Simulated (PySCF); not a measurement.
SMILES C[CH2][Sn]([NH2])([O]C)[O]C (C4H13NO2Sn), GFN2-xTB optimised geometry. Atoms within 1.6 Å of the plane z = 0.0 Å (x, y, z in Å): C1 (2.18, 0.34, -1.19), C2 (1.60, -0.38, 0.00), Sn3 (-0.63, -0.38, 0.00), O7 (-1.21, 1.56, 0.00), C8 (-2.37, 2.09, -0.59), H9 (1.86, 1.38, -1.21), H10 (3.27, 0.31, -1.14), H12 (1.88, 0.09, 0.94), H13 (1.88, -1.43, 0.03), H15 (-2.42, -1.66, 1.42), H16 (-1.89, -3.17, -1.10), H19 (-3.27, 1.79, -0.04), H21 (-2.27, 3.17, -0.54).

Method: CAM-B3LYP/def2-SVP, def2 effective core potentials past Kr (PySCF 2.14.0). The core electrons that the potentials of Sn replace are not part of the density. Cells within 0.4 Å of a nucleus heavier than hydrogen are left out (blank, or x).

Map of the log10 of the electron density (e/bohr³), floored at −4 on the plane z = 0.0 Å:

```
|0000000000000000000000000000000|
|0000000000000000000000000000000|
|0000000000000000000000000000000|
|0000001122210000000000000000000|
|0000012333321000000000000000000|
|0000013445432100000000000000000|
|0000123456543210000000000000000|
|0001234566544331000000000000000|
|0012345666655543100000000000000|
|0013456777777654211121100000000|
|00134677777xx864322222211000000|
|00134566667xx865322333322100000|
|0012345555788765433444332210000|
|0001233444567665445555443321000|
|0000122234567776556666543321000|
|0000001234568x97667776543321000|
|0000001234579xx8667xx7543210000|
|0000001234569x98667x77543210000|
|0000001234567876566777542100000|
|0000001233455555555676542100000|
|0000000123344444344565432000000|
|0000000122333333233444321000000|
|0000000123332221112333210000000|
|0000000123332211001111000000000|
|0000000123332110000000000000000|
|0000000122322100000000000000000|
|0000000012221000000000000000000|
|0000000001110000000000000000000|
|0000000000000000000000000000000|
|0000000000000000000000000000000|
|0000000000000000000000000000000|
```
Scale: ten equal steps from -4.00 (start of '0') to 0.420 (end of '9'), in the order '0123456789'; x runs from -5.50 to 5.50, y from -5.50 (bottom) to 5.50 (top).
